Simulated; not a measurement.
Rf, configuration [Rn] 5f14 6d2 7s2.

All-electron calculation, scalar-relativistic Kohn-Sham, r2SCAN, spin-polarised, spherical densities, finite nucleus; open shells are filled with parallel spins first (spin-orbit coupling, left out, can overturn this in heavy ions); meta-GGA in the generalised Kohn-Sham scheme; Fermi nuclear charge, rms radius 5.95 fm (estimated from 0.836 A^(1/3) + 0.57 fm). Program: a radial shooting solver on a logarithmic mesh with Libxc functionals.

Energy parts (hartree):
| part | energy |
|---|---|
| total | -38465.6433 |
| kinetic | 48113.8079 |
| electron-nucleus | -100021.5022 |
| Hartree | 14034.6364 |
| exchange-correlation | -592.5853 |

Orbitals (lengths in bohr, moments of r in powers of bohr; <r^-3> diverges for s and p1/2; r(90%) holds 90 % of the orbital's charge):
| orbital | occ. | eigenvalue (hartree) | <r^2> | r(90%) | <r^-3> |
|---|---|---|---|---|---|
| 1s up | 1 | -5799.357 | 0.0001811 | 0.0211 | - |
| 1s down | 1 | -5799.357 | 0.0001811 | 0.0211 | - |
| 2s up | 1 | -1141.143 | 0.002659 | 0.0741 | - |
| 2s down | 1 | -1141.141 | 0.002659 | 0.0741 | - |
| 2p up | 3 | -899.0387 | 0.002577 | 0.0752 | 81720 |
| 2p down | 3 | -899.0374 | 0.002577 | 0.0752 | 81720 |
| 3s up | 1 | -299.6884 | 0.01712 | 0.180 | - |
| 3s down | 1 | -299.6886 | 0.01712 | 0.180 | - |
| 3p up | 3 | -234.0990 | 0.01948 | 0.194 | 20870 |
| 3p down | 3 | -234.0992 | 0.01948 | 0.194 | 20870 |
| 3d up | 5 | -187.6699 | 0.01647 | 0.184 | 2027 |
| 3d down | 5 | -187.6694 | 0.01647 | 0.184 | 2027 |
| 4s up | 1 | -82.00979 | 0.07708 | 0.373 | - |
| 4s down | 1 | -82.00913 | 0.07708 | 0.373 | - |
| 4p up | 3 | -60.65750 | 0.09362 | 0.414 | 5853 |
| 4p down | 3 | -60.65704 | 0.09362 | 0.414 | 5852 |
| 4d up | 5 | -42.87393 | 0.1011 | 0.437 | 530.8 |
| 4d down | 5 | -42.87324 | 0.1011 | 0.437 | 530.7 |
| 4f up | 7 | -25.38975 | 0.09411 | 0.436 | 123.2 |
| 4f down | 7 | -25.38916 | 0.09410 | 0.435 | 123.2 |
| 5s up | 1 | -19.45406 | 0.3105 | 0.742 | - |
| 5s down | 1 | -19.45198 | 0.3105 | 0.742 | - |
| 5p up | 3 | -12.57172 | 0.4049 | 0.852 | 1540 |
| 5p down | 3 | -12.57044 | 0.4050 | 0.852 | 1539 |
| 5d up | 5 | -6.34693 | 0.5381 | 0.997 | 119.7 |
| 5d down | 5 | -6.34631 | 0.5380 | 0.997 | 119.6 |
| 5f up | 7 | -0.65569 | 1.076 | 1.49 | 16.34 |
| 5f down | 7 | -0.64912 | 1.056 | 1.47 | 16.48 |
| 6s up | 1 | -2.89235 | 1.473 | 1.63 | - |
| 6s down | 1 | -2.88162 | 1.460 | 1.62 | - |
| 6p up | 3 | -1.27417 | 2.429 | 2.13 | 236.3 |
| 6p down | 3 | -1.24299 | 2.381 | 2.10 | 242.8 |
| 6d up | 2 | -0.09336 | 9.255 | 4.46 | 5.975 |
| 6d down | 0 | -0.04314 | 10.01 | 4.70 | 5.839 |
| 7s up | 1 | -0.23520 | 11.90 | 4.76 | - |
| 7s down | 1 | -0.19498 | 13.23 | 5.06 | - |

The highest occupied level is 6d up at -2.540 eV. The spin density at the nucleus is 26.62 e/bohr^3 (1s 0.45, 2s -2.40, 3s 1.46, 4s 1.93, 5s 1.22, 6s -51.05, 7s 75.00).

Run time: the calculation behind this took 0.45 s on one thread (processor not recorded).
